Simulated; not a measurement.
Polarisabilities and homonuclear dispersion coefficients (atomic units). All-electron calculation, scalar-relativistic Kohn-Sham, LB94 model potential, spin-unpolarised, spherical densities, finite nucleus; Fermi nuclear charge, rms radius of each element as measured or else 0.836 A^(1/3) + 0.57 fm. Program: a radial shooting solver on a logarithmic mesh with Libxc functionals. Response by self-consistent Sternheimer equations with the Hartree and adiabatic LDA kernel, the relativistic mass of each level held fixed and spin-orbit coupling left out. For heavy and open-shell atoms this level of theory can miss by tens of per cent. "Uncoupled" leaves out the induced potential. Quadrupole and octupole values are given only where no p, d or f shell is open.

[
 {"species": "Os+", "configuration": "[Xe] 4f14 5d6 6s1", "alpha1 (bohr^3)": "23.26", "alpha1, uncoupled": "41.49", "alpha2 (bohr^5)": "-", "alpha3 (bohr^7)": "-", "C6": "185.4", "C8": "-", "recommended alpha1": "-"},
 {"species": "Sr+", "configuration": "[Kr] 5s1", "alpha1 (bohr^3)": "58.40", "alpha1, uncoupled": "80.34", "alpha2 (bohr^5)": "1994", "alpha3 (bohr^7)": "9342", "C6": "431.1", "C8": "30390", "recommended alpha1": "-"},
 {"species": "At+", "configuration": "[Hg] 6p4", "alpha1 (bohr^3)": "22.79", "alpha1, uncoupled": "37.07", "alpha2 (bohr^5)": "-", "alpha3 (bohr^7)": "-", "C6": "223.0", "C8": "-", "recommended alpha1": "-"},
 {"species": "As+", "configuration": "[Ar] 3d10 4s2 4p2", "alpha1 (bohr^3)": "15.18", "alpha1, uncoupled": "23.42", "alpha2 (bohr^5)": "-", "alpha3 (bohr^7)": "-", "C6": "88.25", "C8": "-", "recommended alpha1": "-"},
 {"species": "Po", "configuration": "[Hg] 6p4", "alpha1 (bohr^3)": "41.54", "alpha1, uncoupled": "66.08", "alpha2 (bohr^5)": "-", "alpha3 (bohr^7)": "-", "C6": "-", "C8": "-", "recommended alpha1": "44 +/- 4"},
 {"species": "Tl", "configuration": "[Hg] 6p1", "alpha1 (bohr^3)": "46.24", "alpha1, uncoupled": "70.55", "alpha2 (bohr^5)": "-", "alpha3 (bohr^7)": "-", "C6": "441.4", "C8": "-", "recommended alpha1": "50 +/- 2"}
]

Recommended values: Schwerdtfeger and Nagle, table of static dipole polarisabilities (2023 update), measured or computed.

Beside tabulated values, note that spin-unpolarised runs miss the spin-polarisation part of the exchange energy of open shells.

Time and hardware: 6 timed runs behind this took 0.4 to 0.89 s of wall time each (median 0.81 s), on one thread (processor not recorded).
